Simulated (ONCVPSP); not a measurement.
## Building the ONCV potential for Rh (PBE, scalar-relativistic).

ONCVPSP 4.0.1 input, shortened (lines: element, Z, core and valence counts, functional; n l f; lmax; l rc ep ncon nbas qcut; lloc lpopt rc5 dvloc0; l nproj debl; icmod fcfact rcfact), PBE, scalar-relativistic:

```
  Rh 45.00    8    2        4      upf
    1    0    2.00
    2    0    2.00
    2    1    6.00
    3    0    2.00
    3    1    6.00
    3    2   10.00
    4    0    2.00
    4    1    6.00
    4    2    8.00
    5    0    1.00
    2
    0    1.95    0.00    4    8    3.80
    1    1.80    0.30    4    8    3.80
    2    1.40    0.00    4    8    6.40
    4    5    1.10    0.00
    0    2    0.70
    1    1    3.20
    2    2    0.70
    3    5.00    1.50
```

All-electron outer shells of the reference configuration (PBE, scalar-relativistic, ld1.x):

```csv
shell,level (eV),outermost node (bohr),outermost maximum (bohr)
4p,-50.42,0.47,0.94
4d,-5.94,0.46,1.14
5s,-4.30,1.19,2.63
```

(1) Does the generator finish with these settings?

Answers

(1) No. ONCVPSP 4.0.1 stopped with "optimize: ERROR ps0norm > uunorm, code will stop": the continuity conditions at rc already need more norm inside rc than the all-electron wave has, so norm conservation cannot be met. It happened in the s channel.

The ONCVPSP run behind this lasted 0.36 s of wall time on one thread (processor not recorded).
